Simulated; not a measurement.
Reaction (redistribution): `[CH3][SnH]([CH3])[SiH3]` + `B[SiH2][SiH2]Cl` → `[CH3][SnH2][SiH3]` + `CB[SiH2][SiH2]Cl`

Calculated with an electronic-structure code (gas phase, PBE0-D4/def2-TZVP geometries, no zero-point term in ΔE). CCSD(T)/CBS adds triple-zeta CCSD(T) − MP2 to the extrapolated MP2 energy (def2 sets, frozen cores). Functionals use def2-TZVPP. B3LYP here is the variant with VWN-RPA as its local correlation; programs differ in this. Elements past krypton have def2 core potentials. For Sn outer-core shells are correlated without core-valence functions, which leaves a few kJ/mol of doubt a bond. One conformer a species, not always the lowest. Close contacts that the SMILES don't draw, and that count in the energies: Cl···B 2.28 Å in `B[SiH2][SiH2]Cl`.

```
                  species  B3LYP energy (Eh)
`[CH3][SnH]([CH3])[SiH3]`         -586.16062
        `B[SiH2][SiH2]Cl`        -1067.74876
      `[CH3][SnH2][SiH3]`         -546.82266
       `CB[SiH2][SiH2]Cl`        -1107.10522
```

Task: Work out ΔE.

Result: ΔE = (-546.82266) + (-1107.10522) − (-586.16062) − (-1067.74876) = -0.01850 Eh = -48.6 kJ/mol. CCSD(T)/CBS gives -32.8 kJ/mol.

Largest T1 diagnostic among the species: 0.012.

The D4 term adds +4.1 kJ/mol with B3LYP and +1.7 kJ/mol with PBE0; it sums over pairs of atoms, weighted by their polarisabilities, and B3LYP, whose exchange is more repulsive, gets the larger term. From PBE to PBE0 (25 % exact exchange), in def2-TZVPP and without D4, ΔE moves by −4.1 kJ/mol. In def2-TZVPP, CCSD(T) changes the Hartree–Fock value by +38.3 kJ/mol (the triples alone add +6.6 kJ/mol) and MP2 changes it by +45.9 kJ/mol.

Wall-clock times of runs on species here (10 to 14 atoms): PBE0-D4/def2-TZVPP single point (4 runs), 1.8 to 5.5 s each on 2 to 4 threads, plus one NVIDIA H100 GPU for one of the runs; CCSD(T)/def2-TZVPP single point (4 runs), 3.9 s to 6.9 min each on 2 to 4 threads, plus one NVIDIA H100 GPU for one of the runs. They ran on AMD EPYC 7R13 or Arm Neoverse V1 (where recorded). Some hosts and some GPUs were shared with other jobs. The program was a development build.
